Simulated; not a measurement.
Two members of one family (LnCl3), computed with an electronic-structure code in the gas phase; def2 core potentials for Gd, Tb, no spin–orbit coupling. The two geometries come from different levels. HOMO and LUMO are taken over both spins. With an open 4f shell the SCF may have ended above the lowest state. The structures are stationary points that may keep the symmetry of their start.

First: GdCl3 (octet, charge 0, PBE-D4/def2-SVP geometry).

| atom | x (Å) | y (Å) | z (Å) |
| --- | --- | --- | --- |
| Gd1 | -0.3597 | -0.2630 | 0.0981 |
| Cl2 | 0.3401 | 0.6460 | 2.2689 |
| Cl3 | -1.2440 | 1.4199 | -1.4542 |
| Cl4 | 1.2636 | -1.8029 | -0.9128 |

| level | HOMO (eV) | LUMO (eV) | gap (eV) |
| --- | --- | --- | --- |
| PBE-D4/def2-SVP | -7.27 | -4.80 | 2.47 |
| PBE-D4/def2-TZVP | -7.56 | -5.05 | 2.51 |
| PBE0-D4/def2-TZVP | -8.93 | -3.04 | 5.89 |
| BHLYP-D4/def2-TZVP | -10.13 | -2.50 | 7.63 |
| ωB97X-V/def2-TZVP | -11.31 | -1.23 | 10.09 |

Metal–donor distances: 3 × Cl 2.45 Å.

Second: TbCl3 (septet, charge 0, B3LYP-D4/def2-SVP geometry).

```xyz
4

Tb   -0.0654   -0.0507   -0.1181
Cl    2.1572    0.0510   -1.1671
Cl   -1.4228    1.9954    0.0235
Cl   -0.6690   -1.9957    1.2617
```

Problem. Estimate how these quantities change from the first to the second (second minus first).

Solution. 
```
             level  Δ HOMO (eV)  Δ LUMO (eV)  Δ gap (eV)
   PBE-D4/def2-SVP         0.70        -1.03       -1.73
  PBE-D4/def2-TZVP         0.77        -1.01       -1.77
 PBE0-D4/def2-TZVP        -0.13        -0.15       -0.01
BHLYP-D4/def2-TZVP        -0.15         0.01        0.15
 ωB97X-V/def2-TZVP        -0.15        -0.14        0.01
```

Metal–donor distances: 3 × Cl 2.46 Å.

Cost: 12 timed runs behind this (inputs of 4 atoms) took 3.5 s to 4.1 min of wall time each (median 28 s), on 4 threads of Arm Neoverse V1. Of these: PBE-D4/def2-SVP relaxation, 9.5 s; PBE-D4/def2-TZVP single point (2 runs), 6 s to 1.9 min each; PBE0-D4/def2-TZVP single point (2 runs), 12 s to 2.4 min each; B3LYP-D4/def2-SVP relaxation, 4.1 min. The times give a sense of scale, and aren't a controlled comparison. The hosts were shared with other jobs. The program was a development build.
